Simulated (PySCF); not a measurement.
From one molecule to another.

First species: C8H15N.
SMILES: `C=C1C[C@H]1CNCCC`

Second species: C6H7N.
SMILES: `c1(C)cnccc1`

Levels: PBE0/pcSseg-1 for dipole moment, HOMO energy, LUMO energy and HOMO–LUMO gap; GFN2-xTB for rotational constant A and rotational constant C. Geometries: GFN2-xTB. Each species is one conformer at its optimised geometry, gas phase, non-relativistic unless stated; the electronic structure was computed with PySCF and density fitting.

Dipoles, sizes and rotational constants follow the conformer. The torsions of the flexible species, by atom-mapped SMILES:
- `[CH2:1]=[C:2]1[CH2:3][C@H:4]1[CH2:5][NH:6][CH2:7][CH2:8][CH3:9]`: C3–C4–C5–N6 -86°, C4–C5–N6–C7 178°, C5–N6–C7–C8 -178°, N6–C7–C8–C9 -175°

```tsv
property	column X	column Y
dipole moment	2.47 D	0.92 D
HOMO energy	-7.25 eV	-6.39 eV
LUMO energy	-0.67 eV	0.24 eV
HOMO–LUMO gap	6.58 eV	6.63 eV
rotational constant A	5.778 GHz	6.464 GHz
rotational constant C	1.824 GHz	0.493 GHz
```

Question: Which column belongs to which species?

Answer: Column X is the second species and column Y the first. The first has 24 atoms and 70 electrons, the second 14 and 50.

Question: How does each property change from the first species to the second?

Answer: dipole moment +1.55 D; HOMO energy -0.86 eV; LUMO energy -0.91 eV; HOMO–LUMO gap -0.05 eV; rotational constant A -0.686 GHz; rotational constant C +1.331 GHz.

On the first: In atomic units the dipole is 0.36 e·bohr (1 au = 2.5417 D). A dipole of 0.92 D is allowed in C1, and pure rotational transitions are dipole-allowed.

On the second: The dipole equals about 8.3 × 10⁻³⁰ C·m (1 D = 3.33564 × 10⁻³⁰ C·m).

Run times: of two timed runs behind this (PBE0/pcSseg-1 NMR shielding; inputs of 14 to 24 atoms), the shorter needed 20 s of wall time and the longer 2.1 min, on one thread of AMD EPYC (where recorded). Some hosts were shared, so the times are rough.
